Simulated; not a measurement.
Results of a calculation; reference values are marked as such.
Cr III, configuration [Ne] 3s2 3p5 3d4 4d1 (not the ground configuration).

Code: a radial shooting solver on a logarithmic mesh with Libxc functionals. Model: Dirac Kohn-Sham, HCTH/407, spin-unpolarised, spherical densities, finite nucleus; open shells fill j = l - 1/2 first; Fermi nuclear charge, rms radius 3.6452 fm.

Energy parts (eV):
part                      energy
total                 -28516.446
kinetic                28846.993
electron-nucleus      -67412.684
Hartree                11360.395
exchange-correlation   -1311.150

Orbitals (lengths in bohr, moments of r in powers of bohr; r(90%) holds 90 % of the orbital's charge):
| orbital | occ. | eigenvalue (eV) | <r> | r(90%) | <r^2> | <1/r> |
|---|---|---|---|---|---|---|
| 1s1/2 | 2 | -5913.798 | 0.06360 | 0.114 | 0.005439 | 23.86 |
| 2s1/2 | 2 | -703.7447 | 0.2926 | 0.454 | 0.1012 | 5.075 |
| 2p1/2 | 2 | -604.0464 | 0.2573 | 0.423 | 0.08161 | 5.016 |
| 2p3/2 | 4 | -595.3665 | 0.2602 | 0.427 | 0.08329 | 4.940 |
| 3s1/2 | 2 | -107.1689 | 0.8851 | 1.32 | 0.9012 | 1.595 |
| 3p1/2 | 2 | -78.9100 | 0.9278 | 1.42 | 1.008 | 1.479 |
| 3p3/2 | 3 | -77.8334 | 0.9356 | 1.43 | 1.025 | 1.463 |
| 3d3/2 | 4 | -33.2855 | 1.094 | 1.82 | 1.497 | 1.177 |
| 3d5/2 | 0 | -33.1723 | 1.097 | 1.83 | 1.505 | 1.174 |
| 4d3/2 | 1 | -9.8141 | 4.194 | 6.24 | 20.05 | 0.3118 |
| 4d5/2 | 0 | -9.8042 | 4.199 | 6.25 | 20.09 | 0.3115 |

The highest occupied level is 4d3/2 at -9.814 eV. The configuration is held as typed, so some empty levels lie below it. The density falls to 0.001 e/bohr^3 at r = 4.47 bohr. Summed over all electrons, <r^2> = 33.64 bohr^2, which gives a Langevin (diamagnetic) susceptibility term of -26.6 x 10^-6 cm^3/mol. The electron density at the nucleus is 1.14e+04 e/bohr^3.

Cost: the run behind this took 0.12 s of wall time on one thread (processor not recorded).
